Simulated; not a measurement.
Species: Cf39+. Configuration: [Kr] 4d10 4f13. Method: Dirac Kohn-Sham, exchange-only PBE, spin-unpolarised, spherical densities, finite nucleus; open shells fill j = l - 1/2 first; Fermi nuclear charge, rms radius 5.84 fm (estimated from 0.836 A^(1/3) + 0.57 fm); computed with a radial shooting solver on a logarithmic mesh with Libxc functionals.

Normalised radial functions P(r) = r R(r) (large component), r in bohr:

```
   r/bohr * 4f5/2 (the largest magnitude, 1.94, reaches the edge; | marks zero)
 0.001523 *
 0.001936 *
 0.002461 *
 0.003129 *
 0.004009 *
 0.005097 *
 0.006479 *
 0.008237 *
  0.01047 *
  0.01342 *
  0.01706 *
  0.02169 *
  0.02757 |*
  0.03505 |*
  0.04491 |  *
  0.05709 |    *
  0.07258 |         *
  0.09226 |                *
   0.1173 |                          *
   0.1491 |                                      *
   0.1911 |                                                 *
   0.2429 |                                                      *
   0.3088 |                                                  *
   0.3925 |                                      *
    0.499 |                      *
   0.6395 |         *
   0.8129 |  *
    1.033 *
```

4f5/2: eigenvalue -1795.1 eV, 0 radial nodes, <r> = 0.296 bohr, 90 % of the charge inside 0.449 bohr.

The calculation behind this took 0.12 s on one thread (processor not recorded).
